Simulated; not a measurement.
Kinetic energies: the exact non-interacting value of the Kohn-Sham orbitals and orbital-free approximations, as 100 (|E| - |E exact|)/|E exact|, negative where the magnitude is too small. Species: Au [Xe] 4f14 5d10 6s1; Rh4+ [Kr] 4d5; B3+ [He]. Calculated with a radial shooting solver on a logarithmic mesh with Libxc functionals: non-relativistic Kohn-Sham, exchange-only B88, spin-polarised, spherical densities, point nucleus. Every spin shell is full or empty, so the densities are truly spherical. Functionals are evaluated on that one density, not self-consistently.

functional	Au	Rh4+	B3+
exact (hartree)	17865.7	4682.33	21.9700
Thomas-Fermi	-4.65	-5.46	-9.17
von Weizsacker	-64.45	-56.90	0.00
TF + vW	+30.91	+37.64	+90.83
TF + vW/9	-0.70	-0.67	+1.95
TF + vW/5	+2.46	+3.16	+10.83
LC94	+0.01	+0.08	+1.51
Thakkar	-0.79	-0.52	+1.74
LKT	+15.97	+20.04	+61.49
DePristo-Kress	-0.21	-0.06	+2.00

Cost: 3 timed runs behind this needed 0.07 to 0.27 s of wall time each, on one thread (processor not recorded).
